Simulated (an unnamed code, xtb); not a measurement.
**C4H7AlO: which of two structures lies lower**

We compare I, a singlet given by its coordinates, with II, `C#[C][Al]([CH3])[CH2]O`, a singlet. Both are isolated molecules in the gas phase, relaxed with PBE0-D3(BJ)/def2-SVP; the shapes shown needn't be the lowest conformers.

I (Å):

```yaml
atoms:
  - { symbol: C, position_ang: [2.6193, -0.5943, -2.1276] }
  - { symbol: C, position_ang: [2.3273, -0.6729, -0.8826] }
  - { symbol: C, position_ang: [1.9052, -0.1150, 0.2814] }
  - { symbol: C, position_ang: [0.1523, 1.7483, -2.0099] }
  - { symbol: Al, position_ang: [2.0225, 1.2920, -1.5595] }
  - { symbol: O, position_ang: [-0.3167, 2.5905, -0.9676] }
  - { symbol: H, position_ang: [2.9770, -1.2737, -2.8956] }
  - { symbol: H, position_ang: [2.6349, 0.1776, 1.0444] }
  - { symbol: H, position_ang: [0.8662, -0.2355, 0.6072] }
  - { symbol: H, position_ang: [3.2051, 2.3075, -1.2758] }
  - { symbol: H, position_ang: [0.0994, 2.2461, -3.0015] }
  - { symbol: H, position_ang: [-0.4521, 0.8214, -2.1065] }
  - { symbol: H, position_ang: [-1.1977, 2.9055, -1.1947] }
```

Close contacts (Å): C1–C2 1.28, C1–Al5 2.06, C2–C3 1.36, C2–Al5 2.10, C3–Al5 2.32, C4–Al5 1.98, C4–O6 1.42, C1–H7 1.09, C3–H8 1.10, C3–H9 1.10, C4–H11 1.11, C4–H12 1.11, Al5–H10 1.58, O6–H13 0.96.

II (Å):

```yaml
atoms:
  - { symbol: C, position_ang: [-2.8422, -0.5405, 1.0629] }
  - { symbol: C, position_ang: [-1.6298, -0.3907, 1.0193] }
  - { symbol: C, position_ang: [1.0633, 1.5721, 0.6166] }
  - { symbol: C, position_ang: [1.4079, -1.7767, 1.2765] }
  - { symbol: Al, position_ang: [0.2793, -0.1815, 0.9573] }
  - { symbol: O, position_ang: [2.7731, -1.5935, 0.9169] }
  - { symbol: H, position_ang: [-3.9099, -0.6710, 1.1007] }
  - { symbol: H, position_ang: [1.0282, 2.1949, 1.5281] }
  - { symbol: H, position_ang: [0.5103, 2.1253, -0.1597] }
  - { symbol: H, position_ang: [2.1174, 1.5034, 0.3037] }
  - { symbol: H, position_ang: [1.0197, -2.5824, 0.6257] }
  - { symbol: H, position_ang: [1.2983, -2.1975, 2.2997] }
  - { symbol: H, position_ang: [3.1391, -0.9100, 1.4857] }
```

Estimate which is lower in electronic energy at CCSD(T)/def2-SVP + ΔMP2/def2-TZVPP, and by roughly how much.

The CCSD(T)/def2-SVP + ΔMP2/def2-TZVPP calculation puts structure II lower, by 12.9 kcal/mol.

Level by level:

| level | geometry | E(II) − E(I) (kcal/mol) | departure from the last row (kcal/mol) | job, with rough time for the two |
| --- | --- | --- | --- | --- |
| PBE0-D3(BJ)/def2-SVP | PBE0-D3(BJ)/def2-SVP | −6.0 | +6.9 | optimisation, 78 s |
| HF/def2-SVP | PBE0-D3(BJ)/def2-SVP | −18.6 | −5.8 | part of the CCSD(T) run |
| MP2/def2-SVP | PBE0-D3(BJ)/def2-SVP | −12.3 | +0.6 | part of the CCSD(T) run |
| CCSD(T)/def2-SVP | PBE0-D3(BJ)/def2-SVP | −11.3 | +1.6 | single point |
| CCSD(T)/def2-SVP + ΔMP2/def2-TZVPP | PBE0-D3(BJ)/def2-SVP | −12.9 |  | single point, 64 s |

The levels shown agree on the order. The largest departure from CCSD(T)/def2-SVP + ΔMP2/def2-TZVPP is that of PBE0-D3(BJ)/def2-SVP, 6.9 kcal/mol. Levels run at GFN2-xTB geometries aren't shown. The last row adds to CCSD(T) the change of the MP2 difference between the two basis sets, here −1.6 kcal/mol.

With thermal terms from frequencies at re-optimised GFN2-xTB minima (ideal gas, soft modes damped towards free rotors, one conformer each, 298.15 K, 1 atm): the zero-point term adds +1.4 kcal/mol; ΔH is −11.1 and ΔG −12.3 kcal/mol.

The correlated steps freeze 10 core orbitals. Run with the unnamed code, xtb 6.7.1; the last row on 2 threads of Arm Neoverse V2 on a shared host.

Wall-clock times with 13 atoms in the input: unnamed code (8 runs), 11 to 96 s each. They ran on 2 threads of Arm Neoverse V2. The machines were shared, and the unnamed code was a development build.
